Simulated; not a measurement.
Reactions of F3HSeSn, SMILES `[F][Sn]([F])([F])[SeH]`.

Isolated molecules relaxed with PBE0-D4/def2-TZVP; ΔE leaves out vibrations. CCSD(T)/CBS is the MP2 limit (def2-TZVPP, def2-QZVPP) plus CCSD(T) − MP2 in def2-TZVPP, frozen cores. This one scheme is used for every species. Functionals use def2-TZVPP. def2 core potentials past Kr. For Br, In, Se, Sn outer-core shells are correlated without core-valence functions, which leaves a few kJ/mol of doubt a bond. Scalar relativity is left out up to krypton. Each species was taken in one conformer, which may not be the lowest.

| reaction | HF/CBS(def2) (kcal/mol) | B2PLYP (kcal/mol) | PBE0-D4 (kcal/mol) | CCSD(T)/CBS(def2) (kcal/mol) |
| --- | --- | --- | --- | --- |
| `[F][Sn]([F])([F])[SeH]` + HBr → `[F][Sn]([F])([F])[Br]` + H₂Se | -4.5 | -1.6 | -1.2 | -1.5 |
| `[F][Sn]([F])([F])[SeH]` + `[Cl][InH2]` → `[Cl][InH][SeH]` + `[F][SnH]([F])[F]` | -10.3 | -9.4 | -8.8 | -9.4 |
| `[F][Sn]([F])([F])[SeH]` + `N=C=O` → `O=C=[N][Sn]([F])([F])[F]` + H₂Se | 8.5 | 13.0 | 14.8 | 12.7 |
| `[F][Sn]([F])([F])[SeH]` + `[SiH3]P` → `P[SiH2][SeH]` + `[F][SnH]([F])[F]` | 3.9 | 3.7 | 2.4 | 3.3 |
| `[F][Sn]([F])([F])[SeH]` + `BF` → `FB[SeH]` + `[F][SnH]([F])[F]` | 2.4 | 0.4 | -0.6 | 1.0 |
| `[F][Sn]([F])([F])[SeH]` + H₂Se → `[SeH][SeH]` + `[F][SnH]([F])[F]` | 16.9 | 17.4 | 17.1 | 19.2 |

Largest T1 diagnostic: 0.018, for `N=C=O`.

Wall-clock times of runs on species here (2 to 8 atoms): PBE0-D4/def2-TZVPP single point (14 runs), 0.3 to 4.5 s each; PBE0-D4/def2-TZVP vibrational analysis (14 runs), 2.1 s to 2.6 min each. They ran on 2 to 4 threads of various AMD EPYC and Arm Neoverse processors (where recorded). Some hosts were shared, so the times are rough. The program was a development build.
